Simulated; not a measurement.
A set of 12 reactions (group exchange), with CCSD(T)/CBS values in kJ/mol:

```csv
reaction,ΔE
`C[SiH2]O` + `CC(=S)C(C)F` → `C[SiH2]C(C)=S` + `CC(O)F`,114.9
`FCO[SiH2][SiH3]` + `F/C=C/Br` → `FCO[SiH2]Br` + `F/C=C/[SiH3]`,-187.0
`C[Se]C#N` + CH₃OH → `C[Se]CO` + `C#N`,-1.5
`OBO` + `C=NC[SiH2]C` → `C[SiH2]BO` + `C=NCO`,231.0
`C#CBN` + `BCOC` → `BCBN` + `C#COC`,36.2
`C[SiH2][SiH](O)O` + `C[SiH2]F` → `O[SiH](O)C[SiH2]F` + `C[SiH3]`,-39.9
`C[Si]SC` + `CC(F)S` → `C[Si]S` + `CSC(C)F`,-4.1
`C=C(F)[SeH]` + `CC(O)(F)F` → `CC(O)(F)[SeH]` + `C=C(F)F`,42.3
`CCNBN` + `C=CN(C)C` → `CN(C)BN` + `C=CNCC`,9.1
`O[SiH](O)F` + `C=C[SiH2]O` → `C=C[Si@@H](O)[Si@@H](O)F` + H₂O,137.2
`O[Si](O)(F)[SeH]` + `C=N` → `N=C[SeH]` + `O[SiH](O)F`,83.6
`[BH2][Zn][S][SiH3]` + `NC1CO1` → `[BH2][Zn][NH2]` + `[SiH3]SC1CO1`,96.6
```

Calculated with an electronic-structure code (gas phase, PBE0-D4/def2-TZVP geometries, no zero-point term in ΔE). CCSD(T)/CBS adds triple-zeta CCSD(T) − MP2 to the extrapolated MP2 energy (def2 sets, frozen cores). This one scheme is used for every species. Double bonds are as drawn, so ΔE can hold a change between cis and trans. DFT in def2-TZVPP. B3LYP here is the variant with VWN-RPA as its local correlation; programs differ in this. For Br, Se outer-core shells are correlated without core-valence functions, which leaves a few kJ/mol of doubt a bond. Scalar relativity is left out up to krypton. Each species was taken in one conformer, which may not be the lowest.

Q: Give the mean, mean absolute and largest difference (level minus CCSD(T)/CBS, kJ/mol) for: PBE0-D4, B3LYP-D4, PBE, r2SCAN, PBE0, B3LYP, HF/def2-TZVPP, MP2/def2-TZVPP, SCS-MP2/def2-TZVPP, CCSD/def2-TZVPP, HF/def2-QZVPP, MP2/def2-QZVPP, HF/CBS(def2), MP2/CBS(def2). (Estimate.)

A: The calculation gave: 
```
             level  mean  mean absolute  largest
           PBE0-D4  -1.4            7.1    -14.6
          B3LYP-D4  -0.9            4.0      9.1
               PBE  -2.8           11.5     24.0
            r2SCAN  -0.4            3.5     -8.5
              PBE0  -0.6            7.4     13.2
             B3LYP   0.5            5.1    -13.1
     HF/def2-TZVPP   5.3            9.0     30.4
    MP2/def2-TZVPP   0.3            5.2     11.6
SCS-MP2/def2-TZVPP   0.7            4.1     12.5
   CCSD/def2-TZVPP   0.9            2.4      8.0
     HF/def2-QZVPP   5.4            9.1     31.3
    MP2/def2-QZVPP   0.3            5.1     13.1
      HF/CBS(def2)   5.4            9.1     31.5
     MP2/CBS(def2)   0.2            4.8     13.8
```

The largest T1 diagnostic in the set is 0.016, for `[BH2][Zn][NH2]` (customary mark 0.02).

CCSD(T)/CBS is a level of theory with its own doubt, and the functionals carry their triple-zeta basis error, so these figures describe this set and don't rank the functionals.

Wall times of runs on species here (3 to 14 atoms): PBE0-D4/def2-TZVPP single point (47 runs), 0.2 to 16 s each on 2 to 4 threads, plus one NVIDIA H100 GPU for 5 of the runs; B3LYP-D4/def2-TZVPP single point (47 runs), 0.25 to 19 s each on 2 to 4 threads, plus one NVIDIA H100 GPU for 5 of the runs; MP2/def2-QZVPP single point (35 runs), 2.5 to 53 s each on 2 to 4 threads, plus one NVIDIA H100 GPU for 5 of the runs; PBE0-D4/def2-TZVP relaxation (47 runs), 0.8 to 92 s each on 2 to 4 threads, plus one NVIDIA H100 GPU for 6 of the runs; CCSD(T)/def2-TZVPP single point (45 runs), 0.3 s to 7.1 min each on 2 to 4 threads, plus one NVIDIA H100 GPU for 8 of the runs; PBE0-D4/def2-TZVP vibrational analysis (32 runs), 0.8 s to 4.3 min each on 2 to 4 threads. They ran on various AMD EPYC, Arm Neoverse and Intel Xeon processors (where recorded). Some hosts and some GPUs were shared, and the program was a development build.
